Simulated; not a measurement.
The numbers below are computed, except where a source is named.
Ionisation of Bh12+, [Rn] 5f9, to Bh13+, [Rn] 5f8, under several functionals. Dirac Kohn-Sham, spin-unpolarised, spherical densities, finite nucleus; open shells fill j = l - 1/2 first; a radial shooting solver on a logarithmic mesh with Libxc functionals.

functional                                        E(Bh12+) (hartree)  Exc (hartree)  IE (eV)  -e(HOMO) (eV)  <r> HOMO (bohr)  IE error (eV)
OLYP                                                     -41761.6958      -643.7333   257.55         219.87            1.186           +2.5
PBE                                                      -41749.5884      -631.3504   256.37         219.40            1.189           +1.4
revPBE                                                   -41750.4115      -632.1831   256.35         219.33            1.189           +1.3
exchange-only LDA                                        -41718.4711      -599.9926   254.29         217.90            1.191           -0.7
SOGGA                                                    -41739.2461      -620.9211   256.27         219.38            1.189           +1.3
HCTH/407                                                 -41768.0835      -650.3054   258.73         220.52            1.184           +3.7
LDA (Slater exchange, Perdew-Zunger correlation)         -41729.4543      -611.0412   256.57         219.85            1.190           +1.6

NIST Atomic Spectra Database: 255 eV (theoretical). Closest: exchange-only LDA. The Delta-SCF values span 4.43 eV, the total energies 49.61 hartree. The highest occupied level is 6p3/2. Spin polarisation and multiplet splitting are left out, so open shells lie too high by an amount that depends on their filling.

Beside tabulated values, note that spin-unpolarised runs miss the spin-polarisation part of the exchange energy of open shells.

Time and hardware: 14 timed runs behind this took 0.26 to 0.27 s of wall time each (median 0.26 s), on one thread (processor not recorded).
